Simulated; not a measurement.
`P[SiH2][SeH]` + `FC(F)(F)Cl` → `P[SiH2]Cl` + `FC(F)(F)[SeH]`  (formal exchange of groups at the Si–Se bond)

Gas-phase electronic energies from the program, PBE0-D4/def2-TZVP geometries. CCSD(T)/CBS adds triple-zeta CCSD(T) − MP2 to the extrapolated MP2 energy (def2 sets, frozen cores). DFT in def2-TZVPP. HSE06 is defined as in plane-wave codes. For Se outer-core shells are correlated without core-valence functions, which leaves a few kJ/mol of doubt a bond. Scalar relativity is left out up to krypton. Each species was taken in one conformer, which may not be the lowest.

`P[SiH2][SeH]`:

```xyz
8

P    -1.441    1.266    0.341
Si   -0.211   -0.440   -0.450
Se    1.853   -0.420    0.523
H    -1.103    0.997    1.694
H    -0.395    2.213    0.171
H    -0.099   -0.296   -1.924
H    -0.920   -1.711   -0.151
H     2.317   -1.611   -0.204
```

`FC(F)(F)Cl`:

Cartesian coordinates in Å:
```
F 1.253 -0.473 0.173
C 0.049 0.053 0.027
F 0.129 1.066 -0.819
F -0.359 0.509 1.198
Cl -1.071 -1.155 -0.579
```

`P[SiH2]Cl`:

Cartesian coordinates in Å:
```
P 1.423 -0.373 -0.425
Si -0.516 0.373 0.426
Cl -0.781 2.317 -0.195
H 0.861 -0.586 -1.712
H 1.150 -1.702 0.006
H -0.426 0.365 1.907
H -1.709 -0.393 -0.007
```

`FC(F)(F)[SeH]`:

Cartesian coordinates in Å:
```
F 1.571 -0.682 -0.115
C 0.333 -0.219 -0.273
F -0.439 -1.226 -0.676
F 0.348 0.683 -1.251
Se -0.253 0.538 1.437
H -1.560 0.906 0.878
```

| level | ΔE (kJ/mol) | difference from CCSD(T)/CBS |
| --- | --- | --- |
| PBE-D4 | -34.7 | 4.9 |
| r2SCAN-D4 | -37.5 | 2.1 |
| r2SCANh-D4 | -36.7 | 2.9 |
| r2SCAN0-D4 | -35.7 | 3.9 |
| B2PLYP | -42.6 | -3.0 |
| PBE-QIDH | -35.3 | 4.3 |
| r2SCAN | -37.7 | 1.9 |
| PBE0 | -34.6 | 5.0 |
| r2SCAN0 | -36.0 | 3.6 |
| HSE06 | -34.4 | 5.2 |
| RPA@PBE/def2-TZVPP | -41.5 | -1.9 |
| HF/def2-SVP | -34.9 | 4.7 |
| CCSD(T)/def2-SVP | -24.5 | 15.1 |
| HF/def2-QZVPP | -43.7 | -4.1 |
| MP2/CBS(def2) | -39.4 | 0.2 |
| CCSD/CBS(def2) | -40.9 | -1.3 |
| CCSD(T)/CBS | -39.6 | 0 |

Largest T1 diagnostic among the species: 0.012.

Leaving LDA and LC-ωPBE aside and taking each functional with its dispersion term where it has one, the values, not all of them listed here, spread over 10.3 kJ/mol, from BLYP-D4 to HSE06-D4. LDA lies +5.2 kJ/mol from PBE without D4. In def2-TZVPP, CCSD(T) changes the Hartree–Fock value by +3.6 kJ/mol (the triples alone add +1.3 kJ/mol) and MP2 changes it by +3.8 kJ/mol. At CCSD(T), def2-SVP lies +15.1 kJ/mol from the extrapolated value and def2-TZVPP +0.2 kJ/mol.

CCSD(T)/CBS has its own doubt, a few kJ/mol and more with outer-core shells, so smaller differences from it don't rank the levels.

Wall times of runs on species here (5 to 8 atoms): BLYP-D4/def2-TZVPP single point (4 runs), 1 to 2.8 s each; CCSD(T)/def2-SVP single point (4 runs), 1 to 4.1 s each; PBE0-D4/def2-TZVPP single point (4 runs), 1.3 to 6.5 s each; r2SCAN-D4/def2-TZVPP single point (4 runs), 2.2 to 7.5 s each; PBE0-D4/def2-TZVP relaxation (4 runs), 11 to 22 s each; PBE0-D4/def2-TZVP vibrational analysis (4 runs), 26 s to 2.6 min each. They ran on 2 to 4 threads of Arm Neoverse V1 or Arm Neoverse V2 (where recorded). Some hosts were shared, so the times are rough. The program was a development build.
